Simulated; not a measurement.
Task: Predict a relaxed structure of Ag(pzH)(OH) (C3H5AgN2O), charge 0, singlet, at r2SCAN-D4/def2-SVP.

Result: 
```
atom   x (Å)   y (Å)   z (Å)
 Ag1   1.642   0.747   1.355
  C2   0.127  -1.126  -0.645
  C3  -1.110  -1.234  -1.310
  C4  -1.841  -0.134  -0.883
  N5   0.150  -0.038   0.132
  N6  -1.048   0.548  -0.026
  O7   2.980   1.453   2.613
  H8   0.999  -1.777  -0.687
  H9  -1.429  -2.008  -2.004
 H10  -2.847   0.207  -1.120
 H11  -1.249   1.406   0.478
 H12   3.626   1.957   2.097
```
The metal has 2 neighbours: N 2.08 Å, O 1.97 Å. This is one stationary point.

In the def2 sets Ag takes a core potential; there is no spin–orbit coupling. The relaxation made no stability test and no search for a lower SCF solution. No other spin state of charge 0 was run. Another isomer (singlet) lies 0.24 eV lower at PBE0-D4/def2-TZVP; other spin states weren't run for this one.

Cost: the r2SCAN-D4/def2-SVP relaxation behind this (12 atoms in its input) took 42 s on 4 threads of Arm Neoverse V2. The host was shared, so the time is rough. The program was a development build.
